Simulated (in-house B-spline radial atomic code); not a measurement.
Configurations of the curium ion Cm⁺, with energies counted from [Rn] (5f5/2)6 (5f7/2)1 7s2. Method: Dirac-Hartree-Fock, average of each configuration as written, Fermi nucleus of rms radius 5.81532 fm. Calculated with a radial B-spline atomic code at the basis-set limit. Energies include first-order Breit, QED and recoil terms.

Occupations are held fixed; configurations that lie above the ionisation limit could autoionise.

| configuration | E - E(ref) (eV) | highest orbital | its <r> (bohr) |
| --- | --- | --- | --- |
| [Rn] (5f5/2)6 (5f7/2)1 7s1 (8d5/2)1 | 9.2898 | 8d5/2 | 14.4 |
| [Rn] (5f5/2)3 (5f7/2)4 7s1 (10p3/2)1 | 16.576 | 10p3/2 | 24.27 |
| [Rn] (5f5/2)4 (5f7/2)2 7s2 (9g9/2)1 | 21.539 | 9g9/2 | 55.6 |
| [Rn] (5f5/2)2 (5f7/2)4 7s2 (9p3/2)1 | 22.849 | 9p3/2 | 15.89 |
| [Xe] 4f14 (5d3/2)4 (5d5/2)5 (5f5/2)1 (5f7/2)6 (5g9/2)1 6s2 6p6 7s2 | 143.39 | 5g9/2 | 13.7 |
| [Xe] 4f14 (5d3/2)4 (5d5/2)5 (5f7/2)7 6s2 6p6 7s2 11s1 | 144.88 | 11s1/2 | 28.45 |

Task: Order these further configurations by energy, lowest first.
A. [Rn] (5f5/2)2 (5f7/2)5 7s2
B. [Rn] (5f5/2)5 (5f7/2)1 7s2 (8d5/2)1
C. [Xe] 4f14 (5d3/2)3 (5d5/2)6 (5f5/2)6 (5f7/2)1 6s2 6p6 7s2 (10p1/2)1
D. [Rn] (5f5/2)1 (5f7/2)5 7s2 9s1
E. [Xe] 4f14 5d10 (5f5/2)4 (5f7/2)3 (5g7/2)1 6s2 (6p1/2)2 (6p3/2)3 7s2

Result: A (7.2737 eV), B (17.013 eV), D (22.855 eV), E (37.895 eV), C (148.51 eV).

Task: How far above the reference does [Rn] (5f7/2)7 7s2 lie?

Result: 7.4065 eV; its least bound orbital is 7s1/2 with <r> = 3.647 bohr.

Time and hardware: 13 timed runs behind this took 1.7 to 9.7 s of wall time each (median 3.9 s), on one thread (processor not recorded).
